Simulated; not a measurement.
Isolated molecules relaxed with PBE0-D4/def2-TZVP; ΔE leaves out vibrations. CCSD(T)/CBS is the MP2 limit (def2-TZVPP, def2-QZVPP) plus CCSD(T) − MP2 in def2-TZVPP, frozen cores. This one scheme is used for every species. Functionals use def2-TZVPP. B3LYP here is the variant with VWN-RPA as its local correlation; programs differ in this. def2 core potentials past Kr. For Sn outer-core shells are correlated without core-valence functions, which leaves a few kJ/mol of doubt a bond. Each species was taken in one conformer, which may not be the lowest.

`[CH3][SnH]([F])[NH]C(C)(C)C` + H₂ → `[CH3][SnH2][F]` + `CC(C)(C)N`  (hydrogenolysis of the Sn–N bond)

| level | ΔE (kJ/mol) |
| --- | --- |
| B97M-V | -27.5 |
| B3LYP-D4 | -16.3 |

(1) What does CCSD(T)/CBS give? (Best estimate.)

Largest T1 diagnostic among the species: 0.013.

Answers

(1) Computed: -6.3 kJ/mol. The listed levels differ from it by -21.2, -10.0 kJ/mol.

The D4 term adds +21.4 kJ/mol with B3LYP and +12.5 kJ/mol with PBE0; it sums over pairs of atoms, weighted by their polarisabilities, and B3LYP, whose exchange is more repulsive, gets the larger term. At CCSD(T), def2-SVP lies −15.4 kJ/mol from the extrapolated value and def2-TZVPP −6.6 kJ/mol.

CCSD(T)/CBS has its own doubt, a few kJ/mol and more with outer-core shells, so smaller differences from it don't rank the levels.

Wall times of runs on species here (2 to 16 atoms): CCSD(T)/def2-QZVPP single point, 0.15 s on 2 threads; PBE0-D4/def2-TZVP vibrational analysis (3 runs), 0.15 s to 5.1 min each on 2 to 4 threads. The processor wasn't recorded. The program was a development build.
